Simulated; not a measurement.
All-electron atom: the protactinium ion Pa10+ in [Hg] 6p1 (the NIST ground configuration). Method: scalar-relativistic Kohn-Sham, B86b exchange with PBE correlation, spin-unpolarised, spherical densities, finite nucleus; Fermi nuclear charge, rms radius 5.6995 fm; computed with a radial shooting solver on a logarithmic mesh with Libxc functionals.

Local quantities along the radius. ELF = 1/(1 + alpha^2) is the electron localisation function; alpha = (tau - tau_W)/tau_unif compares the Pauli kinetic energy density with that of the uniform gas; r v_xc is r times the local exchange-correlation potential (hartree bohr); -r V(r) is the screened charge that the Kohn-Sham potential presents (atomic units). tau is taken from the large components.

r (bohr)    ELF    alpha   r v_xc  -r V(r)
0.001511  0.999  0.02606  -0.2051    90.09
0.002015  0.999  0.03170  -0.2385    89.76
0.002688  0.998  0.04072  -0.2790    89.33
0.003585  0.997  0.05606  -0.3255    88.76
0.004781  0.993  0.08419  -0.3759    88.02
0.006377  0.981   0.1406  -0.4259    87.07
0.008505  0.935   0.2642  -0.4700    85.86
0.01134   0.771   0.5451  -0.5031    84.32
0.01513   0.467    1.068  -0.5259    82.38
0.02018   0.335    1.408  -0.5556    79.96
0.02691   0.490    1.020  -0.6648    77.05
0.0359    0.711   0.6374  -0.8104    73.52
0.04788   0.710   0.6385  -0.8937    69.28
0.06386   0.446    1.114  -0.8975    64.32
0.08517   0.389    1.254  -0.9620    58.68
0.1136    0.664   0.7121   -1.187    52.52
0.1515    0.625   0.7752   -1.230    45.84
0.2021    0.303    1.517   -1.126    38.88
0.2695    0.594   0.8262   -1.401    32.15
0.3595    0.695   0.6617   -1.500    25.91
0.4794    0.366    1.317   -1.266    20.71
0.6395    0.479    1.043   -1.279    16.78
0.8529    0.668   0.7056   -1.323    13.90
1.138     0.456    1.092   -1.109    12.04
1.517     0.375    1.292  -0.8760    11.11
2.024     0.329    1.428  -0.6052    10.64
2.699     0.045    4.591  -0.4062    10.41
3.6       0.000    53.48  -0.1725    10.17

On this mesh the ELF has minima near r = 0.020, 0.074, 0.20, 0.55 bohr, which separate the shells, and maxima near 0.041 (0.74), 0.13 (0.71), 0.31 (0.71), 0.85 (0.67), 1.8 (0.39).

Run time: the calculation behind this took 0.15 s of wall time on one thread (processor not recorded).
